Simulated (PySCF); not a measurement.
**Static response to an electric field**

Mo(C(OH)H)(CO)5, C₆H₂MoO₆ (singlet state).
Geometry (PBE0-D3(BJ)/def2-SVP, Å), atoms numbered from 1 in this order:
```
atom  x, y, z in Å
Mo1   -0.0423   -0.0515   -0.4273
C2    -0.0256   -0.0618    1.6590
O3     0.6441    0.7508    2.4444
H4    -0.6096   -0.7906    2.2632
H5     0.4999    0.5609    3.3838
C6    -0.0771   -0.0808   -2.4929
O7    -0.0934   -0.0942   -3.6364
C8     2.0089   -0.0126   -0.4293
O9     3.1512    0.0250   -0.4113
C10   -2.0895   -0.0572   -0.3884
O11   -3.2335   -0.0650   -0.3620
C12   -0.0040    1.9971   -0.4081
O13    0.0189    3.1399   -0.3898
C14   -0.0760   -2.0959   -0.3937
O15   -0.1048   -3.2399   -0.3670
```

Level: CAM-B3LYP/def2-SVPD (PySCF), static field, nuclei fixed, core orbitals frozen in the response. The polarisability tensor in these axes (au):

```
x   146.54   4.33   3.09
y     4.33 147.53   3.31
z     3.09   3.31 155.95
```

What are the eigenvalues, a third of the trace, and Δα (Δα² = ½Σ(αi − αj)² over the three pairs)?

Principal values 142.68, 148.60 and 158.74 au; mean 150.01 au = 22.23 Å³ = 24.73 × 10⁻⁴⁰ C²·m²/J; Δα = 14.07 au (9 % of the mean).

What is the dipole moment, and where does it point?

(-0.17, -0.30, 4.52) D, 4.54 D in size, pointing from the negative to the positive side. Measured along this direction, the outermost atoms are O7 at the negative end and H5 at the positive end.

Molar refractivity from α?

Lorentz–Lorenz: R = (4π/3)N_A α = 2.5225 cm³/(mol·Å³) × 22.23 Å³ = 56.1 cm³/mol, in the limit of long wavelengths.

What depolarisation ratio follows for Rayleigh scattering of linearly polarised light, taking the static tensor?

ρ = 3Δα²/(45ᾱ² + 4Δα²) = 593.5/(1012616 + 791.4) = 0.000586.

Refractivity n − 1 of an ideal gas of it at 273.15 K and 1 atm, from the electronic α?

N = p/kT = 2.6868 × 10¹⁹ cm⁻³, so n − 1 = 2π × N × 22.23 × 10⁻²⁴ cm³ = 3753 × 10⁻⁶ at long wavelengths, for an ideal gas.

Geometry: PBE0-D3(BJ)/def2-SVP; no solvent, vibrations or thermal averaging. Atoms past krypton carry effective core potentials; spin–orbit coupling is left out.

Time and hardware: the TDDFT CAM-B3LYP/def2-SVPD run behind this (15 atoms in its input) took 13 min (wall time) on one thread of Intel Xeon 6975P-C, with a peak memory of 1.9 GiB. The host was shared with other jobs.
